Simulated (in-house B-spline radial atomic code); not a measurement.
# Removing one electron from the tennessine ion Ts⁹⁹⁺

Closed shell [Ne] 3s2 3p6. Computed with an all-electron radial atomic-structure program (B-spline basis): Koopmans values of Dirac-Hartree-Fock plus a diagonal self-energy, in second order or with its direct term screened (direct RPA, with the hole-particle interaction, or full time-dependent Hartree-Fock), linearised in energy; no-pair Dirac-Coulomb Hamiltonian, finite nucleus. Shifts add to the Koopmans value (the ΔSCF shift is orbital relaxation alone); the final value takes TDHF screening with Breit and QED.

The configuration is carried over from the isoelectronic series.

Command:
```bash
python run_mb.py task.json out
```
Settings (nuclear radius in fm, box in bohr, cutoff in hartree):
```
basis_form          2
Z                   117
core_configuration  [Ne] 3s2 3p6
rms_radius          6.1289
mass_number         294
speed_of_light      137.036
box_radius          1.587
lmax                7
intervals           54
virtual_cutoff      54756.0
```

Cost of the run: 6.7 s on 1 thread of Arm Neoverse V1 (shared host).

Energies in eV:

```
subshell  Koopmans  ΔSCF shift  second order  direct RPA  hole-particle  TDHF  Breit + QED  final
   3p3/2  17208.58      -1.146             ?           ?              ?     ?            ?      ?
```

Problem. What does the self-energy do to 3p3/2?

Solution. It shifts the removal energy by 2.299 eV in second order, 1.925 with direct RPA, 2.167 with the hole-particle term and 2.235 with TDHF screening (quasi-particle weight 0.999); Breit and QED add -32.736 eV. The final value is 17178.08 eV.
